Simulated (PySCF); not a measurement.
## C₆ coefficients of unlike pairs at UHF

Calculated with PySCF 2.14 from the dipole response of each species, C₆(A,B) = (3/π) ∫ α_A(iu) α_B(iu) du, in atomic units, from isotropic polarisabilities. For ions this is the dispersion term alone; charge-induced terms of lower order in 1/R come first.

| species | configuration | basis | relativity | α (bohr³) | C₆ (like pair) |
| --- | --- | --- | --- | --- | --- |
| Mo³⁺ | [Kr] 4d3 (4F) | aug-cc-pVTZ-PP with one added diffuse shell each of s, p, d, f, g type with ECP28MDF (7s7p6d4f3g) | core potential | 5.435 | 24.08 |
| Cu³⁺ | [Ar] 3d8 (3F) | aug-cc-pwCVDZ-PP with ECP10MDF (6s6p5d3f) | core potential | 1.254 | 2.787 |
| At | [Xe] 4f14 5d10 6s2 6p5 (2P) | aug-cc-pVQZ-PP with ECP60MDF (7s7p5d3f2g) | core potential | 38.33 | 467.4 |
| Hg | [Xe] 4f14 5d10 6s2 (1S) | aug-cc-pVTZ-PP with ECP60MDF (6s6p5d3f2g) | core potential | 44.93 | 444.2 |

Question: Estimate C₆ for Hg with At.

Answer: The integral gives 451.3. The combination rule 2 C_A C_B / (C_A α_B/α_A + C_B α_A/α_B) gives 448.1 and the geometric mean 455.7.

No spin-orbit coupling is included.

The other pairs:

| pair | C₆ |
| --- | --- |
| At, Cu³⁺ | 27.40 |
| Hg, Cu³⁺ | 25.58 |
| Hg, Mo³⁺ | 91.19 |
| At, Mo³⁺ | 97.27 |
| Cu³⁺, Mo³⁺ | 7.641 |
